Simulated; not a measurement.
`C[CH2][InH][NH2]` + propane → `C[CH2][InH][CH](C)C` + NH₃  (formal exchange of groups at the In–N bond)

Calculated with an electronic-structure code (gas phase, PBE0-D4/def2-TZVP geometries, no zero-point term in ΔE). CCSD(T)/CBS adds triple-zeta CCSD(T) − MP2 to the extrapolated MP2 energy (def2 sets, frozen cores). This one scheme is used for every species. DFT in def2-TZVPP. def2 core potentials past Kr. For In outer-core shells are correlated without core-valence functions, which leaves a few kJ/mol of doubt a bond. Each species was taken in one conformer, which may not be the lowest.

```csv
level,ΔE (kJ/mol)
LDA (SPW92),64.4
PBE-D4,59.8
revPBE-D4,57.7
BLYP-D4,63.8
r2SCAN,68.2
RPA@PBE/def2-TZVPP,58.5
CCSD/def2-SVP,66.4
MP2/def2-TZVPP,58.5
```

**Question.** What does CCSD(T)/CBS give? (Estimate.)

**Answer.** The calculation gave: +61.3 kJ/mol. The listed levels differ from it by 3.1, -1.5, -3.6, 2.5, 6.9, -2.8, 5.1, -2.8 kJ/mol.

Largest T1 diagnostic among the species: 0.014.

In def2-TZVPP, CCSD(T) changes the Hartree–Fock value by −20.4 kJ/mol (the triples alone add −2.6 kJ/mol) and MP2 changes it by −22.1 kJ/mol. The D4 term adds −8.8 kJ/mol with B3LYP and −5.3 kJ/mol with PBE0; it sums over pairs of atoms, weighted by their polarisabilities, and B3LYP, whose exchange is more repulsive, gets the larger term.

B3LYP here is the variant with VWN-RPA as its local correlation; programs differ in this.

CCSD(T)/CBS has its own doubt, a few kJ/mol and more with outer-core shells, so smaller differences from it don't rank the levels.

Wall times of runs on species here (4 to 19 atoms): revPBE-D4/def2-TZVPP single point (4 runs), 0.56 to 2.7 s each on 2 to 4 threads, plus one NVIDIA H100 GPU for one of the runs; PBE0-D4/def2-TZVP vibrational analysis (3 runs), 7.5 s to 1.7 min each on 2 to 4 threads. They ran on AMD EPYC 7R13 or Intel Xeon Platinum 8581C (where recorded). Some hosts and some GPUs were shared, so the times are rough. The program was a development build.
